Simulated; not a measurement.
The same redistribution along the group Al, Ga, In.

Computed with an electronic-structure code on PBE0-D4/def2-TZVP structures; ΔE is electronic, products minus reactants. CCSD(T)/CBS is the MP2 limit (def2-TZVPP, def2-QZVPP) plus CCSD(T) − MP2 in def2-TZVPP, frozen cores. DFT in def2-TZVPP. def2 core potentials past Kr. For Br, Ga, In outer-core shells are correlated without core-valence functions, which leaves a few kJ/mol of doubt a bond. Scalar relativity is left out up to krypton. One conformer a species, not always the lowest.

```json
{"reaction": "`[SiH3][O][AlH][Br]` + `CO[SiH](N)Br` → `[NH2][AlH][Br]` + `CO[SiH](Br)O[SiH3]`", "ωB97M-V (kJ/mol)": "1", "CCSD(T)/CBS(def2) (kJ/mol)": "-1"}
{"reaction": "`[SiH3][O][GaH][Br]` + `CO[SiH](N)Br` → `[NH2][GaH][Br]` + `CO[SiH](Br)O[SiH3]`", "ωB97M-V (kJ/mol)": "-33", "CCSD(T)/CBS(def2) (kJ/mol)": "-37"}
{"reaction": "`[SiH3][O][InH][Br]` + `CO[SiH](N)Br` → `[NH2][InH][Br]` + `CO[SiH](Br)O[SiH3]`", "ωB97M-V (kJ/mol)": "-29", "CCSD(T)/CBS(def2) (kJ/mol)": "-29"}
```

Largest T1 diagnostic: 0.013, for `[SiH3][O][InH][Br]`.

Wall-clock times of runs on species here: PBE0-D4/def2-TZVP vibrational analysis (6 runs), 66 s to 2.6 min each. They ran on 2 to 4 threads of Arm Neoverse V2 (where recorded). Some shared hosts; development build.
